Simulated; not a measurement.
Consider the substitution at a C–C bond: `CCC(N)=O` + `[OH][GeH]([F])[F]` → `CC[O][GeH]([F])[F]` + `NC=O`.

Calculated with an electronic-structure code (gas phase, PBE0-D4/def2-TZVP geometries, no zero-point term in ΔE). CCSD(T)/CBS adds triple-zeta CCSD(T) − MP2 to the extrapolated MP2 energy (def2 sets, frozen cores). This one scheme is used for every species. Functionals use def2-TZVPP. For Ge outer-core shells are correlated without core-valence functions, which leaves a few kJ/mol of doubt a bond. Scalar relativity is left out up to krypton. Each species was taken in one conformer, which may not be the lowest.

| level | ΔE (kJ/mol) |
| --- | --- |
| B2PLYP | 68.7 |
| PBE0 | 73.3 |
| CCSD(T)/def2-SVP | 66.4 |
| MP2/def2-QZVPP | 78.0 |

Task: What does CCSD(T)/CBS give? (Best estimate.)

Result: The calculation gave: +74.3 kJ/mol. The listed levels differ from it by -5.6, -1.0, -7.9, 3.7 kJ/mol.

Largest T1 diagnostic among the species: 0.016.

At CCSD(T), def2-SVP lies −7.9 kJ/mol from the extrapolated value and def2-TZVPP −1.9 kJ/mol. In def2-TZVPP, CCSD(T) changes the Hartree–Fock value by +6.4 kJ/mol (the triples alone add +0.2 kJ/mol) and MP2 changes it by +11.0 kJ/mol.

CCSD(T)/CBS has its own doubt, a few kJ/mol and more with outer-core shells, so smaller differences from it don't rank the levels.

Wall times of runs on species here: PBE0-D4/def2-TZVP vibrational analysis (4 runs), 7 s to 2.6 min each. They ran on 2 to 4 threads of various AMD EPYC and Arm Neoverse processors (where recorded), plus one NVIDIA H100 GPU for one of the runs. Some shared hosts and GPUs; development build.
